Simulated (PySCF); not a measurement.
PySCF job for Si(OH)3(NH2) (H5NO3Si), SMILES N[Si](O)(O)O, PBE/def2-TZVP. Geometry: ωB97X-D3(BJ)/def2-SVP. A frequency run showed that this geometry is not a minimum. Other conformers were not sampled.

```python
import numpy as np
from pyscf import gto, scf, dft, lo
from pyscf.data import radii
from pyscf.prop.polarizability import rks as pol

mol = gto.M(
    atom='''
    N     1.59124361   -0.58312845   -0.13895353
    Si   -0.01448123    0.00949750   -0.01610025
    O    -0.02851492    1.28261336    1.05037713
    O    -0.61305448    0.58234223   -1.44267274
    O    -1.00503659   -1.24008685    0.44860616
    H     1.75618143   -1.43485005   -0.66620294
    H     2.34330499    0.08086439   -0.29432038
    H     0.37303585    1.12688414    1.91017572
    H    -1.51206929    0.92484947   -1.41735276
    H    -0.72357304   -1.74776368    1.21529416
    ''',
    basis='def2-TZVP',
    charge=0,
    spin=0,
    max_memory=1600,
    verbose=4,
)
mf = dft.RKS(mol, xc='pbe').density_fit(auxbasis='def2-universal-jkfit')
mf.grids.level = 3
mf.conv_tol = 1e-10
mf.max_cycle = 100
mf.kernel()
mf.analyze()

dm = mf.make_rdm1()
dma, dmb = (dm[0], dm[1]) if dm.ndim == 3 else (dm / 2, dm / 2)
S, Zs, sl = mol.intor('int1e_ovlp'), mol.atom_charges(), mol.aoslice_by_atom()[:, 2:]
def atom_sum(d, blocks=sl):
    return np.array([d[p0:p1].sum() for p0, p1 in blocks])
pop = {'Mulliken': (atom_sum(np.diag(dma @ S)), atom_sum(np.diag(dmb @ S)))}
for name, c in (('lowdin', lo.orth_ao(mol, 'lowdin', pre_orth_ao=None)), ('meta_lowdin', lo.orth_ao(mol, 'meta_lowdin'))):
    c = S @ c
    pop[name] = (atom_sum(np.diag(c.T @ dma @ c)), atom_sum(np.diag(c.T @ dmb @ c)))
orbo = mf.mo_coeff[:, mf.mo_occ > 0]
c = S @ lo.vec_lowdin(lo.iao.iao(mol, orbo), S)
ref = lo.iao.reference_mol(mol).aoslice_by_atom()[:, 2:]
pop['IAO'] = (atom_sum(np.diag(c.T @ dma @ c), ref), atom_sum(np.diag(c.T @ dmb @ c), ref))
for name, (a, b) in pop.items():
    print(name, 'charges', (Zs - a - b).round(4), 'spin', (a - b).round(4))
PS, RS = (dma + dmb) @ S, (dma - dmb) @ S
mayer = np.array([[(PS[a:b, c:d] * PS[c:d, a:b].T + RS[a:b, c:d] * RS[c:d, a:b].T).sum() for c, d in sl] for a, b in sl])
c = S @ lo.orth_ao(mol, 'lowdin', pre_orth_ao=None)
wa, wb = c.T @ dma @ c, c.T @ dmb @ c
wiberg = np.array([[2 * (wa[a:b, e:f]**2 + wb[a:b, e:f]**2).sum() for e, f in sl] for a, b in sl])
for i in range(mol.natm):
    for j in range(i):
        if max(mayer[i, j], wiberg[i, j]) > 0.1:
            print(f'bond order {mol.atom_symbol(j)}{j + 1}-{mol.atom_symbol(i)}{i + 1}: Mayer {mayer[i, j]:.3f}, Wiberg (Lowdin) {wiberg[i, j]:.3f}')
# multipoles about the centre of nuclear charge
Zn = np.array([gto.charge(mol.atom_pure_symbol(i)) for i in range(mol.natm)])
O = Zn @ mol.atom_coords() / Zn.sum()
R = mol.atom_coords() - O
with mol.with_common_orig(O):
    r, rr = mol.intor('int1e_r'), mol.intor('int1e_rr').reshape(3, 3, mol.nao, mol.nao)
dip = (Zs @ R - np.einsum('xij,ij->x', r, dma + dmb)) * 2.541746473
q2 = np.einsum('a,ax,ay->xy', Zs, R, R) - np.einsum('xyij,ij->xy', rr, dma + dmb)
quad = (1.5 * q2 - 0.5 * np.trace(q2) * np.eye(3)) * 1.3450342
print('dipole / D', dip.round(4), 'traceless quadrupole (Buckingham) / D A', quad.round(4))
# charges fitted to the electrostatic potential on shells of 1.4 to 2.0 van der Waals radii
rv = radii.VDW[Zn]
leb = dft.LebedevGrid.MakeAngularGrid(50)[:, :3]
pts = np.vstack([p for s in (1.4, 1.6, 1.8, 2.0) for i in range(mol.natm) for p in [mol.atom_coord(i) + s * rv[i] * leb]
                 for p in [p[(np.linalg.norm(p[:, None] - mol.atom_coords(), axis=2) >= s * rv - 1e-6).all(1)]]])
A = 1 / np.linalg.norm(pts[:, None] - mol.atom_coords(), axis=2)
V = A @ Zs - np.hstack([np.einsum('gij,ij->g', mol.intor('int1e_grids', grids=p), dma + dmb) for p in np.array_split(pts, 40)])
n = mol.natm
esp = np.linalg.solve(np.block([[A.T @ A, np.ones((n, 1))], [np.ones((1, n)), np.zeros((1, 1))]]), np.r_[A.T @ V, mol.charge])[:n]
print('ESP charges', esp.round(4))
p = pol.Polarizability(mf)
p.max_cycle_cphf = 60
try:
    alpha = p.polarizability()
except RuntimeError as err:
    print('polarisability failed:', err)
```

Program output:

```
PySCF version 2.14.0

[INPUT] verbose = 4
[INPUT] num. atoms = 10
[INPUT] num. electrons = 50
[INPUT] charge = 0
[INPUT] spin (= nelec alpha-beta = 2S) = 0
[INPUT] symmetry False subgroup None
[INPUT] Mole.unit = angstrom
[INPUT] Symbol           X                Y                Z      unit          X                Y                Z       unit  Magmom
[INPUT]  1 N      1.591243610000  -0.583128450000  -0.138953530000 AA    3.007014620364  -1.101953065942  -0.262584115742 Bohr   0.0
[INPUT]  2 Si    -0.014481230000   0.009497500000  -0.016100250000 AA   -0.027365558647   0.017947673868  -0.030425063037 Bohr   0.0
[INPUT]  3 O     -0.028514920000   1.282613360000   1.050377130000 AA   -0.053885389264   2.423787974108   1.984925103207 Bohr   0.0
[INPUT]  4 O     -0.613054480000   0.582342230000  -1.442672740000 AA   -1.158505066638   1.100467325468  -2.726256365976 Bohr   0.0
[INPUT]  5 O     -1.005036590000  -1.240086850000   0.448606160000 AA   -1.899243900267  -2.343424517175   0.847742780193 Bohr   0.0
[INPUT]  6 H      1.756181430000  -1.434850050000  -0.666202940000 AA    3.318701927747  -2.711473624318  -1.258941099980 Bohr   0.0
[INPUT]  7 H      2.343304990000   0.080864390000  -0.294320380000 AA    4.428204657427   0.152811550330  -0.556184911078 Bohr   0.0
[INPUT]  8 H      0.373035850000   1.126884140000   1.910175720000 AA    0.704935591144   2.129502398716   3.609708960594 Bohr   0.0
[INPUT]  9 H     -1.512069290000   0.924849470000  -1.417352760000 AA   -2.857396839466   1.747712204749  -2.678408538296 Bohr   0.0
[INPUT] 10 H     -0.723573040000  -1.747763680000   1.215294160000 AA   -1.367354876719  -3.302794685662   2.296573123183 Bohr   0.0

nuclear repulsion = 264.97117424642
number of shells = 77
number of NR pGTOs = 287
number of NR cGTOs = 191
basis = def2-TZVP
ecp = {}


[settings echo left out]
init E= -573.207942947158
  HOMO = -0.327220319773723  LUMO = -0.057737938286337  gap/eV = 7.33299
[...]
MO #137 energy= 4.06887612185399   occ= 0
MO #138 energy= 4.19174211276433   occ= 0
MO #139 energy= 4.22455359516124   occ= 0
MO #140 energy= 4.32714183744833   occ= 0
MO #141 energy= 4.60963965861994   occ= 0
MO #142 energy= 4.62845911184727   occ= 0
MO #143 energy= 4.75002784333611   occ= 0
MO #144 energy= 4.87073406204879   occ= 0
MO #145 energy= 4.93337260173896   occ= 0
MO #146 energy= 4.99040608263793   occ= 0
MO #147 energy= 5.00664696516393   occ= 0
MO #148 energy= 5.01768444706059   occ= 0
MO #149 energy= 5.02596141875403   occ= 0
MO #150 energy= 5.05507080395101   occ= 0
MO #151 energy= 5.07443154239133   occ= 0
MO #152 energy= 5.083958247094     occ= 0
MO #153 energy= 5.09755455021811   occ= 0
MO #154 energy= 5.10924410083964   occ= 0
MO #155 energy= 5.12699184308923   occ= 0
MO #156 energy= 5.16324247509875   occ= 0
MO #157 energy= 5.16777075986156   occ= 0
MO #158 energy= 5.20300039923417   occ= 0
MO #159 energy= 5.3007608836561    occ= 0
MO #160 energy= 5.30360041406218   occ= 0
MO #161 energy= 5.35491195792483   occ= 0
MO #162 energy= 5.3750664323436    occ= 0
MO #163 energy= 5.39799908357869   occ= 0
MO #164 energy= 5.40873675120711   occ= 0
MO #165 energy= 5.55854163047966   occ= 0
MO #166 energy= 6.03279305153109   occ= 0
MO #167 energy= 6.07182105841512   occ= 0
MO #168 energy= 6.10428008607088   occ= 0
MO #169 energy= 6.22195471103824   occ= 0
MO #170 energy= 6.29381316105851   occ= 0
MO #171 energy= 6.29508847825218   occ= 0
MO #172 energy= 6.36347546281559   occ= 0
MO #173 energy= 6.40708421497616   occ= 0
MO #174 energy= 6.41975268466356   occ= 0
MO #175 energy= 6.47448571859845   occ= 0
MO #176 energy= 6.49053797516038   occ= 0
MO #177 energy= 6.49516838534246   occ= 0
MO #178 energy= 6.50921115852561   occ= 0
MO #179 energy= 6.52819546511473   occ= 0
MO #180 energy= 6.55178235871386   occ= 0
MO #181 energy= 6.74316713121096   occ= 0
MO #182 energy= 6.85341587017473   occ= 0
MO #183 energy= 6.91366870760257   occ= 0
MO #184 energy= 6.91813942681589   occ= 0
MO #185 energy= 6.95546357216503   occ= 0
MO #186 energy= 6.99405200384858   occ= 0
MO #187 energy= 11.906083584684    occ= 0
MO #188 energy= 31.3803131147652   occ= 0
MO #189 energy= 43.0749189366727   occ= 0
MO #190 energy= 43.0793489827522   occ= 0
MO #191 energy= 43.1311379367484   occ= 0
 ** Mulliken pop on meta-lowdin orthogonal AOs  **
 ** Mulliken pop  **
pop of  0 N 1s            1.99989
pop of  0 N 2s            1.34962
pop of  0 N 3s            0.00323
pop of  0 N 4s            0.00245
pop of  0 N 5s            0.00020
pop of  0 N 2px           1.36221
pop of  0 N 2py           1.29711
pop of  0 N 2pz           1.69251
pop of  0 N 3px           0.00318
pop of  0 N 3py           0.00443
pop of  0 N 3pz           0.02183
pop of  0 N 4px           0.00131
pop of  0 N 4py           0.00065
pop of  0 N 4pz           0.00094
pop of  0 N 3dxy          0.00144
pop of  0 N 3dyz          0.00204
pop of  0 N 3dz^2         0.00225
pop of  0 N 3dxz          0.00099
pop of  0 N 3dx2-y2       0.00096
pop of  0 N 4dxy          0.00031
pop of  0 N 4dyz          0.00014
pop of  0 N 4dz^2         0.00026
pop of  0 N 4dxz          0.00018
pop of  0 N 4dx2-y2       0.00027
pop of  0 N 4f-3          0.00056
pop of  0 N 4f-2          0.00009
pop of  0 N 4f-1          0.00032
pop of  0 N 4f+0          0.00040
pop of  0 N 4f+1          0.00031
pop of  0 N 4f+2          0.00021
pop of  0 N 4f+3          0.00023
pop of  1 Si 1s           1.99998
pop of  1 Si 2s           1.99957
pop of  1 Si 3s           0.75132
pop of  1 Si 4s           0.00671
pop of  1 Si 5s           0.00059
pop of  1 Si 2px          1.99981
pop of  1 Si 2py          1.99980
pop of  1 Si 2pz          1.99980
pop of  1 Si 3px          0.57108
pop of  1 Si 3py          0.52645
pop of  1 Si 3pz          0.55716
pop of  1 Si 4px          0.01087
pop of  1 Si 4py          0.01150
pop of  1 Si 4pz          0.01006
pop of  1 Si 5px          0.00198
pop of  1 Si 5py          0.00237
pop of  1 Si 5pz          0.00226
pop of  1 Si 6px          0.00028
pop of  1 Si 6py          0.00028
pop of  1 Si 6pz          0.00025
pop of  1 Si 3dxy         0.01162
pop of  1 Si 3dyz         0.01483
pop of  1 Si 3dz^2        0.01428
pop of  1 Si 3dxz         0.02159
pop of  1 Si 3dx2-y2      0.01368
pop of  1 Si 4dxy         0.00417
pop of  1 Si 4dyz         0.00439
pop of  1 Si 4dz^2        0.00327
pop of  1 Si 4dxz         0.00257
pop of  1 Si 4dx2-y2      0.00380
pop of  1 Si 4f-3         0.00091
pop of  1 Si 4f-2         0.00119
pop of  1 Si 4f-1         0.00122
pop of  1 Si 4f+0         0.00100
pop of  1 Si 4f+1         0.00066
pop of  1 Si 4f+2         0.00115
pop of  1 Si 4f+3         0.00074
pop of  2 O 1s            1.99993
pop of  2 O 2s            1.64477
pop of  2 O 3s            0.00399
pop of  2 O 4s            0.00125
pop of  2 O 5s            0.00015
pop of  2 O 2px           1.81508
pop of  2 O 2py           1.77876
pop of  2 O 2pz           1.47176
pop of  2 O 3px           0.00556
pop of  2 O 3py           0.00414
pop of  2 O 3pz           0.00450
pop of  2 O 4px           0.00025
pop of  2 O 4py           0.00123
pop of  2 O 4pz           0.00065
pop of  2 O 3dxy          0.00252
pop of  2 O 3dyz          0.00351
pop of  2 O 3dz^2         0.00159
pop of  2 O 3dxz          0.00167
pop of  2 O 3dx2-y2       0.00310
pop of  2 O 4dxy          0.00033
pop of  2 O 4dyz          0.00046
pop of  2 O 4dz^2         0.00016
pop of  2 O 4dxz          0.00013
pop of  2 O 4dx2-y2       0.00040
pop of  2 O 4f-3          0.00005
pop of  2 O 4f-2          0.00009
pop of  2 O 4f-1          0.00017
pop of  2 O 4f+0          0.00026
pop of  2 O 4f+1          0.00039
pop of  2 O 4f+2          0.00021
pop of  2 O 4f+3          0.00003
pop of  3 O 1s            1.99993
pop of  3 O 2s            1.64171
pop of  3 O 3s            0.00426
pop of  3 O 4s            0.00121
pop of  3 O 5s            0.00015
pop of  3 O 2px           1.51057
pop of  3 O 2py           1.80180
pop of  3 O 2pz           1.74943
pop of  3 O 3px           0.00421
pop of  3 O 3py           0.00523
pop of  3 O 3pz           0.00409
pop of  3 O 4px           0.00047
pop of  3 O 4py           0.00040
pop of  3 O 4pz           0.00138
pop of  3 O 3dxy          0.00140
pop of  3 O 3dyz          0.00274
pop of  3 O 3dz^2         0.00427
pop of  3 O 3dxz          0.00252
pop of  3 O 3dx2-y2       0.00190
pop of  3 O 4dxy          0.00013
pop of  3 O 4dyz          0.00039
pop of  3 O 4dz^2         0.00051
pop of  3 O 4dxz          0.00035
pop of  3 O 4dx2-y2       0.00015
pop of  3 O 4f-3          0.00035
pop of  3 O 4f-2          0.00014
pop of  3 O 4f-1          0.00017
pop of  3 O 4f+0          0.00005
pop of  3 O 4f+1          0.00025
pop of  3 O 4f+2          0.00009
pop of  3 O 4f+3          0.00020
pop of  4 O 1s            1.99993
pop of  4 O 2s            1.64486
pop of  4 O 3s            0.00400
pop of  4 O 4s            0.00125
pop of  4 O 5s            0.00015
pop of  4 O 2px           1.80265
pop of  4 O 2py           1.65294
pop of  4 O 2pz           1.61004
pop of  4 O 3px           0.00458
pop of  4 O 3py           0.00517
pop of  4 O 3pz           0.00443
pop of  4 O 4px           0.00086
pop of  4 O 4py           0.00096
pop of  4 O 4pz           0.00031
pop of  4 O 3dxy          0.00357
pop of  4 O 3dyz          0.00206
pop of  4 O 3dz^2         0.00193
pop of  4 O 3dxz          0.00297
pop of  4 O 3dx2-y2       0.00187
pop of  4 O 4dxy          0.00048
pop of  4 O 4dyz          0.00024
pop of  4 O 4dz^2         0.00017
pop of  4 O 4dxz          0.00030
pop of  4 O 4dx2-y2       0.00029
pop of  4 O 4f-3          0.00007
pop of  4 O 4f-2          0.00027
pop of  4 O 4f-1          0.00043
pop of  4 O 4f+0          0.00008
pop of  4 O 4f+1          0.00005
pop of  4 O 4f+2          0.00015
pop of  4 O 4f+3          0.00015
pop of  5 H 1s            0.74570
pop of  5 H 2s            0.00502
pop of  5 H 3s            0.00396
pop of  5 H 2px           0.00028
pop of  5 H 2py           0.00061
pop of  5 H 2pz           0.00145
pop of  6 H 1s            0.74559
pop of  6 H 2s            0.00503
pop of  6 H 3s            0.00396
pop of  6 H 2px           0.00051
pop of  6 H 2py           0.00047
pop of  6 H 2pz           0.00137
pop of  7 H 1s            0.63406
pop of  7 H 2s            0.00677
pop of  7 H 3s            0.00612
pop of  7 H 2px           0.00156
pop of  7 H 2py           0.00155
pop of  7 H 2pz           0.00073
pop of  8 H 1s            0.62897
pop of  8 H 2s            0.00713
pop of  8 H 3s            0.00618
pop of  8 H 2px           0.00082
pop of  8 H 2py           0.00147
pop of  8 H 2pz           0.00143
pop of  9 H 1s            0.63403
pop of  9 H 2s            0.00678
pop of  9 H 3s            0.00612
pop of  9 H 2px           0.00153
pop of  9 H 2py           0.00125
pop of  9 H 2pz           0.00106
 [note: PySCF takes these on meta-Lowdin orbitals]
 ** Mulliken atomic charges  **
charge of    0N =     -0.75051
charge of    1Si =      1.44679
charge of    2O =     -0.74710
charge of    3O =     -0.74047
charge of    4O =     -0.74722
charge of    5H =      0.24298
charge of    6H =      0.24308
charge of    7H =      0.34921
charge of    8H =      0.35400
charge of    9H =      0.34924
Dipole moment(X, Y, Z, Debye):  1.25775, -0.85221,  1.48996
Mulliken charges [-0.5778  0.6007 -0.4725 -0.4762 -0.4727  0.2327  0.2328  0.3087  0.3154
  0.3088] spin [0. 0. 0. 0. 0. 0. 0. 0. 0. 0.]
lowdin charges [-0.237  -0.3392 -0.0961 -0.0807 -0.0963  0.1613  0.1614  0.1731  0.1803
  0.1732] spin [0. 0. 0. 0. 0. 0. 0. 0. 0. 0.]
meta_lowdin charges [-0.7505  1.4468 -0.7471 -0.7405 -0.7472  0.243   0.2431  0.3492  0.354
  0.3492] spin [0. 0. 0. 0. 0. 0. 0. 0. 0. 0.]
IAO charges [-0.8765  1.5906 -0.7933 -0.7879 -0.7934  0.2762  0.2763  0.3677  0.3726
  0.3677] spin [0. 0. 0. 0. 0. 0. 0. 0. 0. 0.]
bond order N1-Si2: Mayer 1.184, Wiberg (Lowdin) 1.511
bond order Si2-O3: Mayer 1.217, Wiberg (Lowdin) 1.646
bond order Si2-O4: Mayer 1.257, Wiberg (Lowdin) 1.672
bond order Si2-O5: Mayer 1.216, Wiberg (Lowdin) 1.646
bond order N1-H6: Mayer 0.916, Wiberg (Lowdin) 0.949
bond order Si2-H6: Mayer 0.022, Wiberg (Lowdin) 0.100
bond order N1-H7: Mayer 0.916, Wiberg (Lowdin) 0.949
bond order Si2-H7: Mayer 0.022, Wiberg (Lowdin) 0.100
bond order Si2-H8: Mayer 0.030, Wiberg (Lowdin) 0.107
bond order O3-H8: Mayer 0.884, Wiberg (Lowdin) 1.024
bond order Si2-H9: Mayer 0.032, Wiberg (Lowdin) 0.109
bond order O4-H9: Mayer 0.879, Wiberg (Lowdin) 1.016
bond order Si2-H10: Mayer 0.030, Wiberg (Lowdin) 0.107
bond order O5-H10: Mayer 0.884, Wiberg (Lowdin) 1.023
dipole / D [ 1.2577 -0.8522  1.49  ] traceless quadrupole (Buckingham) / D A [[ 2.2166 -2.9194  0.8238]
 [-2.9194 -3.1487 -1.6375]
 [ 0.8238 -1.6375  0.932 ]]
ESP charges [-1.165   1.1369 -0.7224 -0.6754 -0.7192  0.4328  0.4333  0.4225  0.4361
  0.4203]
Isotropic polarizability 42.6360891584
Polarizability anisotropy 2.2928879008
```

The run converged. The anisotropy that PySCF prints uses only the diagonal of the polarizability tensor in this frame. It leaves out the off-diagonal elements (xy −1.37, xz 0.70, yz −0.50 bohr³), so the true, rotation-invariant anisotropy is larger.

Cost: around 110 core-seconds (rough).
